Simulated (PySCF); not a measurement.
**NMR parameters of Ti(NCO)4**

Ti(NCO)4, C4N4O4Ti, point group C1.

Geometry (Å), atoms numbered from 1 in this order:
```xyz
13

Ti   -0.032    0.003   -0.002
N    -0.004    0.003    1.856
C     0.034   -0.011    3.066
O     0.073   -0.023    4.229
N     1.713   -0.024   -0.634
C     2.862   -0.038   -1.018
O     3.963   -0.053   -1.390
N    -0.885    1.536   -0.615
C    -1.456    2.546   -0.966
O    -2.001    3.515   -1.306
N    -0.921   -1.506   -0.623
C    -1.418   -2.516   -1.072
O    -1.898   -3.483   -1.502
```

GIAO calculations in PySCF 2.14.0 with density-fitted response routines on the PBE0-D3(BJ)/def2-SVP structure: isolated species, non-relativistic, equivalent atoms averaged; basis pcSseg-1 (pcSseg-2 on Ti).

(1) Give the isotropic shieldings (ppm) with B3LYP, PBE, PBE0.

(2) And the chemical shifts, against references computed in the same way?

(3) Which part of the shielding of Ti1 depends on the functional?

Answers

(1) 
```csv
atoms,environment,B3LYP,PBE,PBE0
Ti1,Ti bonded to 4 N,-103,-170,-63
O4/O7/O10/O13,oxygen bonded to C,185.9,177.7,189.4
N2/N5/N8/N11,"nitrogen bonded to C, Ti",66.4,62.1,74.5
C3/C6/C9/C12,"carbon bonded to N, O",58.6,61.6,62.8
HOMO–LUMO gap (eV),–,5.06,3.48,5.51
```

(2) 
```json
{"atoms": "Ti1", "nucleus, reference": "⁴⁹Ti, TiCl4", "B3LYP": "-898", "PBE": "-817", "PBE0": "-877"}
{"atoms": "O4/O7/O10/O13", "nucleus, reference": "¹⁷O, H2O", "B3LYP": "148.2", "PBE": "157.0", "PBE0": "145.2"}
{"atoms": "N2/N5/N8/N11", "nucleus, reference": "¹⁵N, NH3", "B3LYP": "197.1", "PBE": "203.0", "PBE0": "191.1"}
{"atoms": "C3/C6/C9/C12", "nucleus, reference": "¹³C, TMS", "B3LYP": "120.7", "PBE": "118.5", "PBE0": "121.6"}
```

(3) Diamagnetic: B3LYP 1607, PBE 1609, PBE0 1606 ppm; paramagnetic: B3LYP -1710, PBE -1779, PBE0 -1669 ppm. The diamagnetic part, set mainly by inner electrons, hardly moves; the paramagnetic part goes with low-lying magnetically allowed excitations and carries the spread.

Experimental scales use liquid or dissolved standards, which lie at an offset from isolated NH3 (liquid NH3: subtract about 20 ppm) and H2O (liquid H2O: subtract about 36 ppm). Unscaled 15N shifts of sp2 nitrogen often come out too high even then, by a few to some tens of ppm.

Wall times with 13 atoms in the input: B3LYP/pcSseg-1 Ti:pcSseg-2 NMR shielding, 46 s; PBE/pcSseg-1 Ti:pcSseg-2 NMR shielding, 50 s; PBE0/pcSseg-1 Ti:pcSseg-2 NMR shielding, 75 s. They ran on 2 threads of Intel Xeon at 2.6 GHz. The times give a sense of scale, and aren't a controlled comparison. The hosts were shared with other jobs.
